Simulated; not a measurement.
Results of a calculation; reference values are marked as such.
Question: Ionisation of Md, [Rn] 5f13 7s2, to Md+, [Rn] 5f13 7s1, under several functionals. Dirac Kohn-Sham, spin-unpolarised, spherical densities, finite nucleus; open shells fill j = l - 1/2 first; a radial shooting solver on a logarithmic mesh with Libxc functionals. Known Delta-SCF values: PBEsol 6.836 eV; exchange-only LDA 6.165 eV. What does exchange-only B88 give, and what is its highest occupied eigenvalue?

Answer: 6.218 eV by Delta-SCF; the 5f7/2 eigenvalue is -3.230 eV. NIST: 6.6 eV (semi-empirical).

Beside tabulated values, note that spin-unpolarised runs miss the spin-polarisation part of the exchange energy of open shells.

Run times: 12 timed runs behind this took 0.19 to 0.21 s of wall time each (median 0.2 s), on one thread (processor not recorded).
